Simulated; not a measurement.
Fractional charge and spin in the 7p shell of livermorium: the spin-up occupation runs from 1 to 2 and the spin-down occupation from 1 to 2; the fullest corner is Lv, [Rn] 5f14 6d10 7s2 7p(up 2, down 2). Method: scalar-relativistic Kohn-Sham, r2SCAN, spin-polarised, spherical densities, finite nucleus; meta-GGA in the generalised Kohn-Sham scheme; Fermi nuclear charge, rms radius of each element as measured or else 0.836 A^(1/3) + 0.57 fm; computed with a radial shooting solver on a logarithmic mesh with Libxc functionals. Energy (eV) minus the two flat planes that join the four corners (they meet along the diagonal where the two added fractions sum to one electron); zero is where a piecewise linear energy would lie.

down \ up,1,1.25,1.5,1.75,2
1,0.000,-0.657,-0.874,-0.654,0.000
1.25,-0.657,-0.802,-0.517,0.195,-0.585
1.5,-0.874,-0.517,0.261,-0.462,-0.775
1.75,-0.654,0.195,-0.462,-0.717,-0.577
2,0.000,-0.585,-0.775,-0.577,0.000

Corners above the fullest one (they belong to Lv+ and the next ion): (up 2, down 1) 8.410 eV, (up 1, down 2) 8.410 eV, (up 1, down 1) 24.474 eV. With half an added electron in each spin the energy lies 0.261 eV from the planes, and with half an added electron in spin up alone -0.874 eV. The planes are only a guide here: the flat-plane condition holds for ground states with one frontier orbital, while this shell is degenerate and averaged over m.

Time and hardware: 15 timed runs behind this needed 0.36 to 4.4 s of wall time each (median 0.36 s), on one thread (processor not recorded).
